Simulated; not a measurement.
Input (PBE0/def2-TZVPD):

Input:
```yaml
crystal:
  periodic: [false, false, false]
  atoms:
    - {symbol: Cr, position_ang: [0.00000000, 0.00000000, 0.00000000]}
basis:
  gaussian:
    orbitals: def2-TZVPD
hamiltonian:
  xc: {name: PBE0}
total_charge: 1
magnetization: {spin_polarized: true, initial_magnetization: 5}
scf: {lower_state_search: full}
```

Output:

```
Functional definition: PBE0
integrals: 0.01 GiB planned
315 factors; integrals over basis functions are off by at most 1.2e-4 eV
mean field: 0.12 GiB planned
mean field evaluation 1: about -28394.4122 eV, gradient 7.4e1 eV
mean field evaluation 2: about -28394.4760 eV, gradient 7.4e1 eV
mean field evaluation 4: about -28405.3941 eV, gradient 2.8e1 eV
mean field evaluation 8: about -28407.8651 eV, gradient 2.4e-2 eV
mean field evaluation 16: about -28407.8918 eV, gradient 8.4e-5 eV
mean field evaluation 32: about -28396.2544 eV, gradient 1.7e1 eV
mean field evaluation 64: about -28396.6603 eV, gradient 3.6e-1 eV
mean field evaluation 96: about -28407.8909 eV, gradient 2.0e-1 eV
mean field evaluation 128: about -28407.8918 eV, gradient 1.4e-2 eV
mean field -28407.89178187 eV, -1043.9707674232 hartree, gradient 8.2e-6 eV, S^2 8.750087; 6 other end points of the search recorded, 0 dependent functions left out
reference -28407.89181349 eV, -1043.9707685851 hartree; 14, 9 occupied and 34, 39 virtual orbitals, 315 factors
Total energy: -28407.89181349 eV, -1043.9707685851 hartree
```
